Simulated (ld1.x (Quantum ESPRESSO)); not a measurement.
**u(r) = r·R(r): atom against pseudo-atom (At (Z = 85))**

Columns: radius, all-electron u(r) and pseudo u(r) of the 6p shell (level -14.47 eV) of astatine in the configuration [Xe] 4f14 5d10 6s2 6p4; PBE, scalar-relativistic, TM semilocal scheme, ld1.x (Quantum ESPRESSO) 7.5.

| r (bohr) | all-electron | pseudo |
| --- | --- | --- |
| 0.095 | -0.1226 | 0.0035 |
| 0.190 | 0.0038 | 0.0137 |
| 0.285 | 0.2249 | 0.0300 |
| 0.380 | 0.1435 | 0.0516 |
| 0.475 | -0.0710 | 0.0771 |
| 0.570 | -0.2550 | 0.1055 |
| 0.665 | -0.3470 | 0.1358 |
| 0.760 | -0.3468 | 0.1673 |
| 0.855 | -0.2777 | 0.2002 |
| 0.950 | -0.1662 | 0.2350 |
| 1.045 | -0.0350 | 0.2729 |
| 1.140 | 0.0999 | 0.3154 |
| 1.235 | 0.2280 | 0.3636 |
| 1.330 | 0.3434 | 0.4178 |
| 1.425 | 0.4432 | 0.4770 |
| 1.520 | 0.5265 | 0.5380 |
| 1.615 | 0.5936 | 0.5960 |
| 1.710 | 0.6456 | 0.6458 |
| 1.805 | 0.6839 | 0.6839 |
| 1.900 | 0.7102 | 0.7102 |
| 1.995 | 0.7258 | 0.7258 |
| 2.090 | 0.7324 | 0.7324 |
| 2.185 | 0.7313 | 0.7313 |
| 2.280 | 0.7238 | 0.7238 |
| 2.375 | 0.7111 | 0.7111 |
| 2.470 | 0.6941 | 0.6941 |

**Question.** How many radial nodes do the two functions have?

**Answer.** The all-electron 6p function has n − l − 1 = 4 (the table is too coarse to show those close to the nucleus); the pseudo-wave has 0, since the states of the same l below it are removed with the core.

**Question.** At about which radius was the pseudo-wave matched?

**Answer.** 1.85 bohr. The columns agree to 0.0005 from 1.71 bohr on; several derivatives are matched, so the curves merge somewhat inside the radius.

**Question.** Is the pseudo-wave norm-conserving?

**Answer.** Yes: the TM semilocal scheme keeps the norm inside the radius equal to the all-electron one, which fixes the energy derivative of the logarithmic derivative at the level.

The run behind this took 2.3 s (wall time) on one thread (processor not recorded).
